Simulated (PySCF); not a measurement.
Se(SH)(SMe) (CH4S2Se), SMILES CS[Se]S.

Coordinates come from a PBE-D3(BJ)/def2-SVP optimisation. This is a generated structure with no PubChem entry under its InChIKey; it may be hypothetical. Other conformers were not sampled.

Two levels are set side by side: PBE/def2-TZVP (PySCF) and M06-2X/def2-TZVP (PySCF). Same geometry, gas phase. Differences are taken from unrounded values.

```json
[
 {"quantity": "orbital gap (eV)", "M06-2X": "7.34"},
 {"quantity": "highest occupied level (eV)", "M06-2X": "-8.08"},
 {"quantity": "lowest empty level (eV)", "M06-2X": "-0.75"},
 {"quantity": "dipole moment (D)", "M06-2X": "1.00"},
 {"quantity": "mean polarisability (bohr³)", "M06-2X": "80.5"}
]
```

Problem. What does PBE give, and how far is it from M06-2X? (The exact figures need the calculation; the answer reports its results.)

Solution. 
```tsv
quantity	PBE	PBE minus M06-2X
orbital gap (eV)	3.28	-4.05
highest occupied level (eV)	-5.78	2.30
lowest empty level (eV)	-2.50	-1.75
dipole moment (D)	1.02	0.02
mean polarisability (bohr³)	83.2	2.7
```

Without exact exchange PBE keeps part of each electron's self-repulsion, which lifts occupied levels and narrows the gap. Loosely held outer electrons make PBE densities more polarisable. Differences between two approximate levels are no errors against the true value.

Rough cost on one machine, each run with all the roots and properties that it gave: M06-2X against PBE about 3 times.
